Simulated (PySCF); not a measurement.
Highest harmonic wavenumber (cm⁻¹) of eight boron compounds: PBE-D3(BJ) beside B3LYP-D3(BJ), computed with PySCF for isolated molecules in the bases named; differences from unrounded values. The eight are the first of their class met in an unordered collection, after screening for sound electronic states; none was chosen by its value. Each level has its own optimised geometry.

| molecule | basis | B3LYP-D3(BJ) | PBE-D3(BJ) | difference |
|---|---|---|---|---|
| C5H6BN, SMILES C#CC1=CCB1N | def2-SVP | 3685 | 3612 | -73 |
| C₄H₈BN, SMILES C1(CNB1C)=C | def2-SVP | 3628 | 3539 | -89 |
| prop-2-enoxyboronic acid (C3H7BO3), SMILES C=CCOB(O)O | def2-SVP | 3868 | 3762 | -106 |
| C₄H₁₀BN, SMILES C/C=N/B(C)C | def2-SVP | 3146 | 3094 | -52 |
| C₄H₅BO₂, SMILES C1(C=COB1O)=C | def2-SVP | 3836 | 3726 | -110 |
| C₂H₄BFO₂, SMILES C(=O)(B(O)F)C | def2-SVP | 3706 | 3512 | -194 |
| C₃H₆BNO, SMILES CB(C)OC#N | def2-SVP | 3139 | 3092 | -46 |
| C2H2BF3, SMILES C=C(F)B(F)F | def2-SVP | 3271 | 3209 | -62 |

PBE-D3(BJ) lies below B3LYP-D3(BJ) in 8 and above it in 0 of the eight; the mean signed difference is -92 and the largest -194 cm⁻¹.
